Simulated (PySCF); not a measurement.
Species: imidazo[1,2-a]pyridine, C₇H₆N₂.
Numbering: `[cH:1]1[cH:2][cH:3][n:4]2[cH:5][cH:6][n:7][c:8]2[cH:9]1`

NICS = −σ at a ghost point: NICS(0) at the centroid of the ring atoms, NICS(1) 1 Å to either side along the normal of their mean plane, zz for the tensor component along that normal. Level: GIAO PBE0/pcSseg-1 (PySCF, non-relativistic, gas phase) on the GFN2-xTB geometry, one conformer.

Rings: 1. C1–C2–C3–N4–C8–C9; 2. N4–C5–C6–N7–C8.

```tsv
set	NICS(0)	NICS(1), two faces	NICS(1)zz, two faces
P	-15.8	-14.2 / -14.2	-38.5 / -38.5
Q	-7.3	-9.1 / -9.1	-22.5 / -22.5
```

Question: Which set (ppm) belongs to which ring?

Answer: P = 2, Q = 1.
- 1 (6-membered ring with N; formal bonds all aromatic): mean NICS(1)zz -22.5 ppm, shielded, aromatic by this magnetic criterion (flat ring, no four-coordinate atom), though in fused rings the probe also feels the neighbouring ring.
- 2 (5-membered ring with 2 N; formal bonds all aromatic): mean NICS(1)zz -38.5 ppm, shielded, aromatic by this magnetic criterion (flat ring, no four-coordinate atom), though in fused rings the probe also feels the neighbouring ring.

Question: How do the rings differ in shape?

Answer: 
```
ring                          bond lengths (Å)  rms pucker (Å)  HOMA  nearest outside atom to a NICS(1) probe (Å)
   1  1.412, 1.360, 1.353, 1.399, 1.402, 1.366            0.00  0.84                                hydrogen 2.65
   2         1.358, 1.375, 1.345, 1.321, 1.399            0.00  0.90                                hydrogen 2.41
```

HOMA = 1 − mean of α(R − Ropt)² over the ring bonds, with Krygowski's 1993 parameters (CC: Ropt 1.388 Å, α 257.7 Å⁻²; CN: Ropt 1.334 Å, α 93.52 Å⁻²).

Cost: the PBE0/pcSseg-1 NMR shielding run behind this (15 atoms in its input) took 21 s on one thread of Arm Neoverse V2, with a peak memory of 0.98 GiB. The machine was shared with other jobs.
